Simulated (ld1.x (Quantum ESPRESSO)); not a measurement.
**LDA (PZ) TM dataset for In (Z = 49), scalar-relativistic all-electron reference.**

The input file (ld1.x (Quantum ESPRESSO) 7.5):

```
&input
   title='In', zed=49., rel=1, dft='PZ', iswitch=3,
   config='[Kr] 4d10 5s2 5p1',
   nld=3, rlderiv=3.40, eminld=-3.0, emaxld=5.0, deld=0.02
 /
 &inputp
   pseudotype=2, tm=.true., lloc=-1, rcloc=1.55,
   nlcc=.true., new_core_ps=.true.,
   file_pseudopw='In.UPF', file_wfcaegen='ae.wfc', file_wfcncgen='nc.wfc', file_beta='beta', file_chi='chi'
 /
3
5S  1  0   2.00   0.00  1.55  1.55  0.0
5P  2  1   1.00   0.00  3.15  3.15  0.0
4D  3  2  10.00   0.00  1.85  1.85  0.0
 &test
   configts(1)='4d10 5s2 5p1'
 /
```

Command:

```bash
ld1.x < In.in > In.out
```

Output (shortened: banner, matrices, multipoles, cross overlaps and the repeated all-electron block are left out):

```
Program LD1 v.7.5
     --------------------------- All-electron run ----------------------------

     In
     scalar relativistic calculation

     atomic number is 49.00
     dft =PZ   lsd =0 sic =0 latt =0  beta=0.20 tr2=1.0E-14
     Exchange-correlation= PZ
                           (   1   1   0   0   0   0   0)
     mesh =1241 r(mesh) = 100.30140 a.u. xmin = -7.00 dx = 0.01250
     1 Ry =  13.60569312 eV, c = 137.03599908

     n l     nl                  e(Ry)          e(Ha)          e(eV)
     1 0     1S 1( 2.00)     -2037.4678     -1018.7339    -27721.1612
     2 0     2S 1( 2.00)      -305.1353      -152.5677     -4151.5773
     2 1     2P 1( 6.00)      -274.0468      -137.0234     -3728.5960
     3 0     3S 1( 2.00)       -57.8629       -28.9315      -787.2649
     3 1     3P 1( 6.00)       -47.6815       -23.8408      -648.7399
     4 0     4S 1( 2.00)        -8.7803        -4.3901      -119.4616
     4 1     4P 1( 6.00)        -5.7363        -2.8681       -78.0457
     3 2     3D 1(10.00)       -31.8259       -15.9129      -433.0132
     4 2     4D 1(10.00)        -1.3752        -0.6876       -18.7112
     5 0     5S 1( 2.00)        -0.6237        -0.3119        -8.4865
     5 1     5P 1( 1.00)        -0.1987        -0.0993        -2.7030

     final scf error:  9.6E-15 reached in  28 iterations

     Etot =  -11752.891211 Ry,   -5876.445605 Ha, -159906.231119 eV

     Ekin =   12247.031021 Ry,    6123.515510 Ha,  166629.345736 eV
     Encl =  -28428.170890 Ry,  -14214.085445 Ha, -386784.969176 eV
     Eh   =    4736.760509 Ry,    2368.380254 Ha,   64446.909876 eV
     Exc  =    -308.511850 Ry,    -154.255925 Ha,   -4197.517556 eV

     normalization and overlap integrals

     s(1S/1S) =  1.000000  <r> =   0.0297  <r2> =    0.0012  r(max) =   0.0192
     s(2S/2S) =  1.000000  <r> =   0.1286  <r2> =    0.0195  r(max) =   0.1090
     s(2P/2P) =  1.000000  <r> =   0.1122  <r2> =    0.0154  r(max) =   0.0870
     s(3S/3S) =  1.000000  <r> =   0.3492  <r2> =    0.1395  r(max) =   0.3153
     s(3P/3P) =  1.000000  <r> =   0.3476  <r2> =    0.1402  r(max) =   0.3075
     s(4S/4S) =  1.000000  <r> =   0.8476  <r2> =    0.8141  r(max) =   0.7658
     s(4P/4P) =  1.000000  <r> =   0.9216  <r2> =    0.9730  r(max) =   0.8152
     s(3D/3D) =  1.000000  <r> =   0.3246  <r2> =    0.1252  r(max) =   0.2581
     s(4D/4D) =  1.000000  <r> =   1.1852  <r2> =    1.6914  r(max) =   0.9354
     s(5S/5S) =  1.000000  <r> =   2.5937  <r2> =    7.7325  r(max) =   2.1344
     s(5P/5P) =  1.000000  <r> =   3.6744  <r2> =   15.9731  r(max) =   2.8453

     ------------------------ End of All-electron run ------------------------

     --------------------- Generating NC pseudopotential ---------------------

      Generating local potential from pseudized AE potential:
      Matching radius rcloc =   1.5500

      Local pseudo, rcloc= 1.542 Estimated cut-off energy=    10.55 Ry

      Computing core charge for nlcc:

       r > 0.68 : true rho core
      Core charge pseudized with two Bessel functions
      Integrated core pseudo-charge :  13.50

      Wfc   5S  rcut= 1.542  Using Troullier-Martins method

      Wfc   5P  rcut= 3.184  Using Troullier-Martins method

      Wfc   4D  rcut= 1.837  Using Troullier-Martins method

     ------------------- End of pseudopotential generation -------------------

     Computing logarithmic derivative in   3.41081
     Computing logarithmic derivative in   3.41081
     Computing the partial wave expansion
     R is outside the sphere for l=    0 j= 0.00
     R is outside the sphere for l=    1 j= 0.00
     R is outside the sphere for l=    2 j= 0.00

     ---------------------- Testing the pseudopotential ----------------------

     In
     scalar relativistic calculation

     atomic number is 49.00   valence charge is 13.00
     dft =PZ   lsd =0 sic =0 latt =0  beta=0.20 tr2=1.0E-14
     mesh =1241 r(mesh) = 100.30140 xmin = -7.00 dx = 0.01250

     n l     nl             e AE (Ry)        e PS (Ry)    De AE-PS (Ry)
     3 2     4D   1(10.00)       -1.37525       -1.37525        0.00000
     1 0     5S   1( 2.00)       -0.62375       -0.62374       -0.00001
     2 1     5P   1( 1.00)       -0.19867       -0.19867        0.00000

     eps = 7.1E-15  iter =  5

     Etot =  -11752.891211 Ry,   -5876.445605 Ha, -159906.231119 eV
     Etotps =  -144.330843 Ry,     -72.165422 Ha,   -1963.721159 eV

     Ekin =      86.186007 Ry,      43.093003 Ha,    1172.620360 eV
     Encl =    -262.235937 Ry,    -131.117968 Ha,   -3567.901679 eV
     Ehrt =     101.607299 Ry,      50.803650 Ha,    1382.437731 eV
     Ecxc =     -50.861969 Ry,     -25.430985 Ha,    -692.012346 eV
     (Ecc =     -29.977907 Ry,     -14.988954 Ha,    -407.870204 eV)
     Epseu=     -19.026243 Ry,      -9.513122 Ha,    -258.865226 eV

     ---------------------- End of pseudopotential test ----------------------
```

Note: ghost state, extra bound levels that the all-electron valence spectrum of the same l lacks: s at -51.7 eV. A true bound ghost makes a file unfit for plane-wave use.

Generation and configuration tests took about 1.9 s on one core of a shared server CPU.
